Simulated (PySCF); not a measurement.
Ground-state electric properties of a mixed set of molecules.

All values: CAM-B3LYP/def2-SVPD (PySCF) at PBE0-D3(BJ)/def2-SVP geometries, gas phase, one conformer each. Core orbitals are frozen in the response; Δα² is half the sum of the squared differences of the principal polarisabilities. The calculation is non-relativistic, for gallium too.

Question: Rank by mean static polarisability, lowest first.
A. `COc1conc1F`
B. `[Cl][Ga]` [singlet]
C. `N#[C][Cu]<-[S]1CCCC1`
D. `[CH3][GaH][CH]=C(C)C`
E. `C[B@H-]1[PH2+][B@H-](P)[PH2+]1`

Answer: B (7.10 Å³), A (8.82 Å³), D (14.04 Å³), C (14.70 Å³), E (18.06 Å³).

Question: Rank by polarisability anisotropy Δα, lowest first.
A. `[CH3:1][B@H-:2]1[PH2+:3][B@H-:4]([PH2:5])[PH2+:6]1` with P3–B4–P5–H 88° and -178°, C1–B2–P3–B4 144°, B2–P3–B4–P5 89°, P3–B4–P6–B2 18°, C1–B2–P6–B4 -144°
B. `[CH3:1][O:2][c:3]1[cH:4][o:5][n:6][c:7]1[F:8]` with C1–O2–C3–C4 0°
C. ClGa, `[Cl][Ga]` [singlet]
D. `[CH3:1][GaH:2][CH:3]=[C:4]([CH3:5])[CH3:6]` with C1–Ga2–C3–C4 179°

Answer: C (3.03 Å³), B (4.12 Å³), A (4.46 Å³), D (7.94 Å³).

Question: Rank by HOMO–LUMO gap, lowest first.
A. `C[B@H-]1[PH2+][B@H-](P)[PH2+]1`
B. `N#[C][Cu]<-[S]1CCCC1`
C. `COc1conc1F`
D. `[Cl][Ga]` [singlet]

Answer: D (8.04 eV), A (8.46 eV), B (8.67 eV), C (9.17 eV).

All values together:

| SMILES | formula | μ (D) | HOMO (eV) | LUMO (eV) | α (Å³) | Δα (Å³) | electrons | α per electron (Å³) | ΔSCF removal energy (eV) |
| --- | --- | --- | --- | --- | --- | --- | --- | --- | --- |
| N#[C][Cu]<-[S]1CCCC1 | C5H8CuNS | 10.86 | -8.79 | -0.12 | 14.70 | 4.28 | 90 | 0.163 | 9.54 |
| COc1conc1F | C4H4FNO2 | 4.72 | -8.68 | 0.49 | 8.82 | 4.12 | 60 | 0.147 | – |
| [Cl][Ga] | GaCl | 2.58 | -8.86 | -0.82 | 7.10 | 3.03 | 48 | 0.148 | 10.09 |
| C[B@H-]1[PH2+][B@H-](P)[PH2+]1 | CH11B2P3 | 2.19 | -7.99 | 0.47 | 18.06 | 4.46 | 72 | 0.251 | 8.73 |
| [CH3][GaH][CH]=C(C)C | C5H11Ga | 1.13 | -8.46 | -0.35 | 14.04 | 7.94 | 72 | 0.195 | 9.09 |

Conformers: `N#[C][Cu]<-[S]1CCCC1` (singlet state); `[CH3:1][O:2][c:3]1[cH:4][o:5][n:6][c:7]1[F:8]` with C1–O2–C3–C4 0°; `[CH3:1][B@H-:2]1[PH2+:3][B@H-:4]([PH2:5])[PH2+:6]1` with P3–B4–P5–H 88° and -178°, C1–B2–P3–B4 144°, B2–P3–B4–P5 89°, P3–B4–P6–B2 18°, C1–B2–P6–B4 -144°; `[CH3:1][GaH:2][CH:3]=[C:4]([CH3:5])[CH3:6]` with C1–Ga2–C3–C4 179°.

A dash marks a removal energy that wasn't run or isn't settled.

Run times: 5 timed runs behind this (TDDFT CAM-B3LYP/def2-SVPD; inputs of 2 to 17 atoms) took 3.9 s to 8.8 min of wall time each (median 2.2 min), on one thread of various Arm Neoverse and Intel Xeon processors (where recorded). Some hosts were shared with other jobs.
